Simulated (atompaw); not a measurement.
## Building the PAW (atompaw) potential for Pb (PBEsol, scalar-relativistic).

```
Element                 : lead (Pb)
Generator               : atompaw 4.2.0.5
Type                    : PAW
Functional              : PBEsol
Relativity              : scalar-relativistic
Frozen core             : [Xe] 4f14 5d10
Valence charge          : 4
Reference configuration : 6s2 6p2
Partial waves           : 6s (bound): rc 2.80 bohr; 6s channel at -0.45 Ry: rc 0.95 bohr; 6p (bound): rc 2.80 bohr; 6p channel at 1.25 Ry: rc 2.80 bohr
Local potential         : bessel scheme, radius 2.30 bohr
Core correction         : smooth core density matched at 2.05 bohr
Augmentation charge     : besselshape compensation charge, radius 2.70 bohr; PAW radius 2.80 bohr; waves and projectors: custom rrkj vanderbiltortho
```

All-electron outer shells of the reference configuration (PBEsol, scalar-relativistic, ld1.x):

| shell | level (eV) | outermost node (bohr) | outermost maximum (bohr) |
| --- | --- | --- | --- |
| 5p | -85.81 | 0.49 | 0.88 |
| 5d | -21.16 | 0.52 | 1.07 |
| 6s | -12.10 | 1.01 | 1.95 |
| 6p | -3.52 | 1.18 | 2.63 |

(1) Does this generation succeed?

Results:

(1) No. atompaw 4.2.0.5 stopped with "atompaw: The overlap operator has at least one negative eigenvalue!": the overlap operator built from these waves and projectors is not positive definite.

Time and hardware: the atompaw run behind this lasted 19 s of wall time on one thread (processor not recorded).
